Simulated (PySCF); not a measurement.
Bonds: In1-C2 2.146 Å, In1-C6 2.146 Å, In1-B10 2.434 Å, In1-H13 2.015 Å, In1-H14 2.017 Å, B10-H13 1.286 Å, B10-H14 1.285 Å. C2 carries H3, H4, H5; C6 carries H7, H8, H9; B10 carries H11, H12.

Geometry: PBE0-D3(BJ)/def2-SVP; GIAO shifts from PySCF 2.14.0 with density-fitted response routines, gas phase, scalar relativity only through the core potential, averaged over equivalent atoms.

At KT2/pcSseg-1 (def2-TZVP on In) (151 basis functions, 52 s wall time on 1 thread of an AMD EPYC, shared host):
| atoms | δ (ppm) |
| --- | --- |
| C2/C6 | -1.9 |
| H11/H12 | 2.45 |
| H3/H4/H5/H7/H8/H9 | 0.46 |
| H13/H14 | 0.35 |
| B10 | -26.3 |

Scale: $^{13}$C (σ = 183.22 ppm) and $^{1}$H (σ = 31.18 ppm) against TMS; BF3·OEt2 for $^{11}$B (σ = 99.90 ppm) (reference shieldings calculated alike).

Task: Estimate the result of repeating the calculation with PBE0/pcSseg-1 (def2-TZVP on In).

Result: 
```
            atoms  δ at PBE0/pcSseg-1 (def2-TZVP on In)  change
            C2/C6                                  -5.3    -3.4
          H11/H12                                  2.26   -0.19
H3/H4/H5/H7/H8/H9                                  0.35   -0.11
          H13/H14                                  0.19   -0.16
              B10                                 -28.2    -1.9
```

References, each an isolated molecule treated in the same way: $^{13}$C (σ = 184.41 ppm) and $^{1}$H (σ = 31.27 ppm) against TMS; BF3·OEt2 for $^{11}$B (σ = 100.73 ppm).

The largest change is at C2/C6 (carbon bonded to In, 3 H). Cost: 151 basis functions, 49 s wall time on 1 thread of an AMD EPYC, shared host.

In is described by an effective core potential, so it has no shielding of its own here; spin–orbit effects on the atoms bonded to it, which can be large, are absent, and the values of these neighbours are rough.
